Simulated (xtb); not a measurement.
xtb input (GFN-FF):

```bash
xtb mol.xyz --gfnff --opt tight --chrg 0 --uhf 0
```
mol.xyz:
```
4

P      1.23783151    -0.01437663    -0.01218428
P     -1.23783151     0.01437663     0.01218428
O      0.01288731     1.10581896     0.00446246
O     -0.01288731    -1.10581896    -0.00446246
```

End of the output:

```
         :::::::::::::::::::::::::::::::::::::::::::::::::::::
         ::                     SUMMARY                     ::
         :::::::::::::::::::::::::::::::::::::::::::::::::::::
         :: total energy              -0.501333986260 Eh    ::
         :: gradient norm              0.000090987759 Eh/a0 ::
         ::.................................................::
         :: bond energy               -0.469305712628 Eh    ::
         :: angle energy               0.036477650511 Eh    ::
         :: torsion energy             0.006200718665 Eh    ::
         :: repulsion energy           0.026278478556 Eh    ::
         :: electrostat energy        -0.099186304295 Eh    ::
         :: dispersion energy         -0.001798817069 Eh    ::
         :: HB energy                  0.000000000000 Eh    ::
         :: XB energy                  0.000000000000 Eh    ::
         :: bonded atm energy          0.000000000000 Eh    ::
         :: external energy            0.000000000000 Eh    ::
         :: add. restraining           0.000000000000 Eh    ::
         :: total charge              -0.000000000000 e     ::
         :::::::::::::::::::::::::::::::::::::::::::::::::::::

           -------------------------------------------------
          |                Property Printout                |
           -------------------------------------------------

molecular dipole:
                 x           y           z       tot (Debye)
 q only:        0.000       0.000      -0.000       0.000
           -------------------------------------------------
          |                Geometry Summary                 |
           -------------------------------------------------

      molecular mass/u    :       93.9463338
   center of mass at/Å    :        0.0000000      -0.0000000      -0.0000000
  moments of inertia/u·Å² :        0.4860155E+02   0.6881696E+02   0.1174185E+03
rotational constants/cm⁻¹ :        0.3468538E+00   0.2449633E+00   0.1435688E+00

 * 5 selected distances

     #   Z          #   Z                                           value/Å
     1  15 P        2  15 P                                       2.1079765 (max)
     1  15 P        3   8 O                                       1.6216492
     2  15 P        3   8 O                                       1.6216492
     1  15 P        4   8 O                                       1.6216492
     2  15 P        4   8 O                                       1.6216492 (min)

 * 2 distinct bonds (by element types)

   Z      Z             #   av. dist./Å        max./Å        min./Å
   8 O   15 P           4     1.6216492     1.6216492     1.6216492
  15 P   15 P           1     2.1079765     2.1079765     2.1079765

optimized geometry written to: xtbopt.xyz

           -------------------------------------------------
          | TOTAL ENERGY               -0.501333986260 Eh   |
          | GRADIENT NORM               0.000090987759 Eh/α |
Note: The following floating-point exceptions are signalling: IEEE_UNDERFLOW_FLAG IEEE_DENORMAL
normal termination of xtb
           -------------------------------------------------
########################################################################
[WARNING] Runtime exception occurred
-1- gfnff_setup: Could not read topology file.
########################################################################

------------------------------------------------------------------------
------------------------------------------------------------------------
 total:
 SCF:
 ANC optimizer:
```
